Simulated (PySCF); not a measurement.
C₅H₁₂Si, SMILES C1[Si@@H]([C@H](C1)C)C.

Geometry optimised at PBE0-D3(BJ)/def2-SVP. The structure was generated by enumeration; whether it is a known compound was not checked.

Two levels are set side by side: PBE/def2-TZVP (PySCF) and PBE0/def2-TZVP (PySCF). Same geometry, gas phase. Differences are taken from unrounded values.

```json
[
 {"quantity": "orbital gap (eV)", "PBE0": "8.20", "PBE": "6.17", "PBE minus PBE0": "-2.03"},
 {"quantity": "highest occupied level (eV)", "PBE0": "-7.31", "PBE": "-6.10", "PBE minus PBE0": "1.21"},
 {"quantity": "lowest empty level (eV)", "PBE0": "0.89", "PBE": "0.07", "PBE minus PBE0": "-0.82"},
 {"quantity": "dipole moment (D)", "PBE0": "0.72", "PBE": "0.72", "PBE minus PBE0": "0.00"}
]
```

PBE's occupied levels lie high since its potential decays too fast outside the molecule; exact exchange lowers them and widens the gap. Differences between two approximate levels are no errors against the true value.

Rough cost on one machine, each run with all the roots and properties that it gave: PBE0 against PBE within a factor of 2.
